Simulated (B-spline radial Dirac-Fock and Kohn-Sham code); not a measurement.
Z = 95 (americium), transition energy 1760 keV. Calculated with a radial finite-basis atomic code, using a Dirac-Hartree-Slater potential of the neutral atom with a Latter tail (no hole, which puts coefficients of high multipoles low close above an edge), finite nucleus with surface currents. Subshells that would emit electrons below 1 keV are left out, and so is internal pair formation.

Q: A pure transition shows α(K) = 0.00362, L1/L2 = 4.44 and L1/L3 = 33.9. What is its multipolarity?
A. E4
B. E3
C. M2
D. M4
E. M3
F. E1
G. E2
H. M1

A: G. For comparison, α(K), L1/L2, L1/L3 are E1 0.00134, 11.0, 27.0; E3 0.00732, 2.61, 34.5; E4 0.0126, 1.87, 30.1; M1 0.00873, 8.05, 206; M2 0.0203, 6.83, 151; M3 0.0320, 5.41, 58.9; M4 0.0471, 4.41, 26.0.
